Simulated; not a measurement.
Ideal-gas functions of CH$_{5}$FNSi (`C[N][SiH2]F`) radical at 298.15 K and 1 bar, from a frequency run at PBE0-D4/def2-TZVP.

Molar mass 78.14 g/mol, point group C1 (symmetry number 1), electronic degeneracy 2, moments of inertia 23.7, 164.555, 179.049 u Å². Harmonic wavenumbers (cm⁻¹, unscaled): 54, 77, 155, 309, 533, 698, 725, 875, 928, 944, 968, 1105, 1216, 1383, 1435, 1503, 2217, 2221, 2961, 3012, 3079.

Use S(trans) = R[1.5 ln M + 2.5 ln T − 1.1517]; rotational temperatures θ = 24.2544 K / I; S(rot) = R[ln(√π/σ · √(T³/θAθBθC)) + 1.5]; for each mode x = 1.438777 ν̃/T, S = R[x/(eˣ − 1) − ln(1 − e⁻ˣ)] and H = RT x/(eˣ − 1); 1 cm⁻¹ = 0.0119627 kJ/mol; R = 8.31446 J/(mol·K).

Q: By hand: the entropy, in J/(mol·K).

A: Translation 163.2. Rotation: θ = 1.0234, 0.1474, 0.1355 K, giving 104.5. Vibration, mode by mode: 19.52, 16.59, 10.92, 5.72, 2.43, 1.29, 1.16, 0.65, 0.52, 0.49, 0.45, 0.26, 0.16, 0.08, 0.06, 0.05, 0.00, 0.00, 0.00, 0.00, 0.00, in all 60.4. Electronic 5.8. Sum 333.9 J/(mol·K).

Q: By hand: H − E and G − E in kJ/mol, counted from the electronic energy.

A: Zero-point energy ½ × 26398 × 0.0119627 = 157.9; thermal vibration 8.7; translation, rotation and pV give 4 RT = 9.9. H − E = 176.5 kJ/mol, and G − E = 176.5 − 298.15 × 333.9/1000 = 76.9 kJ/mol.

Vibration gives 18 % of the entropy, 36.1 J/(mol·K) of it from the modes under 150 cm⁻¹: soft modes count most, and the harmonic formula is weakest for them. The sum counts one conformer and one mirror image; others add a mixing term.

Wall-clock times of runs on this molecule (9 atoms): PBE0-D4/def2-TZVP relaxation, 30 s; PBE0-D4/def2-TZVP vibrational analysis, 72 s. They ran on 4 threads of Arm Neoverse V2. The hosts were shared, so the times are rough. The program was a development build.
